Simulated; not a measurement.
AlF₃, charge +1, doublet, geometry from GFN2-xTB (such geometries of metal compounds can be far from the true shape) (a state made from the parent by changing its charge; the spin is typed, not shown lowest).

Here is a job for the program.
Input:
```yaml
crystal:
  periodic: [false, false, false]
  atoms:
    - {symbol: Al, position_ang: [-0.00000000, 0.00000000, 0.00000000]}
    - {symbol: F, position_ang: [-1.39209063, -0.89257996, 0.05721001]}
    - {symbol: F, position_ang: [-0.02123768, 1.52580822, -0.63980194]}
    - {symbol: F, position_ang: [1.41332830, -0.63322826, 0.58259193]}
basis:
  gaussian:
    orbitals: STO-3G
hamiltonian:
  xc: hf
total_charge: 1
correlation: {active_space: {window: {electrons: 5, orbitals: 5}}}
magnetization: {spin_polarized: false, initial_magnetization: 1}
```

Question: Estimate the total energy that CASSCF(5,5)/STO-3G returns for this input.

Answer: -532.9959 Eh

Question: Estimate the number of basis functions that CASSCF(5,5)/STO-3G returns for this input.

Answer: 24
